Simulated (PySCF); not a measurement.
C₄H₁₄AlNSi₂.
Geometry (PBE0-D3(BJ)/def2-SVP, Å), atoms numbered from 1 in this order:
```
atom  x, y, z in Å
Si1   -1.981   -0.709    1.173
N2    -1.254   -0.055   -0.274
Si3   -2.174    0.612   -1.599
C4     0.205    0.121   -0.370
C5     0.971   -1.112    0.147
C6     2.492   -0.915    0.038
Al7    2.653    1.007    0.435
C8     0.732    1.402    0.303
H9    -3.448   -0.453    1.089
H10   -1.443   -0.051    2.409
H11   -1.764   -2.181    1.336
H12   -2.058    2.105   -1.691
H13   -1.664    0.061   -2.895
H14   -3.610    0.251   -1.427
H15    0.448    0.193   -1.451
H16    0.612   -2.008   -0.387
H17    0.703   -1.262    1.211
H18    2.827   -1.102   -1.001
H19    3.054   -1.626    0.664
H20    3.912    1.927    0.754
H21    0.320    1.462    1.331
H22    0.396    2.315   -0.213
```

Computed, not measured: PBE0-D3(BJ)/def2-SVP geometry optimisation, gas phase (PySCF 2.14.0).

Q: Which atoms are bound to Al7, and at what distances?

A: 3 atoms: H20 1.591 Å, C8 1.966 Å, C6 1.970 Å. The nearest atom not counted as bound is H21, at 2.54 Å.

Q: List the angles at Al7.

A: 
| angle | degrees | distance of the outer atoms (Å) |
| --- | --- | --- |
| C8–Al7–H20 | 132.1 | 3.25 |
| C6–Al7–H20 | 132.0 | 3.26 |
| C6–Al7–C8 | 95.9 | 2.92 |

Q: What is the shape at Al7?

A: Planar: angles 132.1°, 132.0° and 95.9°, sum 360.0°, 0.00 Å off the plane of its three neighbours.

Q: What are the other bond lengths?

A: Si1–N2, N2–Si3 1.746 Å; N2–C4 1.473 Å; C4–C5 1.541 Å; C5–C6 1.537 Å; C4–C8 1.540 Å; Si1–H9 and 5 like bonds 1.496 Å; C4–H15 1.110 Å; C5–H16 1.103 Å; C5–H17 1.108 Å; C6–H18 1.108 Å; C6–H19 1.101 Å; C8–H21 1.109 Å; C8–H22 1.101 Å.

Q: Give some angles away from the centre.

A: Si1–N2–Si3 123.6°, Si1–N2–C4 120.7°, Si3–N2–C4 115.3°, N2–C4–C5 112.0°, N2–C4–C8 114.2°, C5–C4–C8 110.4°, C4–C5–C6 111.4°, C5–C6–Al7 101.1°, C4–C8–Al7 101.3°.

Q: What are the rotational constants (commonest isotopes, rigid rotor)?

A: A = 1929, B = 706.3, C = 621.0 MHz: an asymmetric top.

Point group: C1 (no symmetry element, even within 0.4 Å). Charge 0, singlet. PBE0-D3(BJ)/def2-SVP frequencies: not computed here.

One conformer stands for the species.

The PBE0-D3(BJ)/def2-SVP geometry optimisation behind this (22 atoms in its input) took 5.2 min of wall time on one thread of Arm Neoverse N1, with a peak memory of 0.89 GiB. The host was shared with other jobs, which can slow a run.
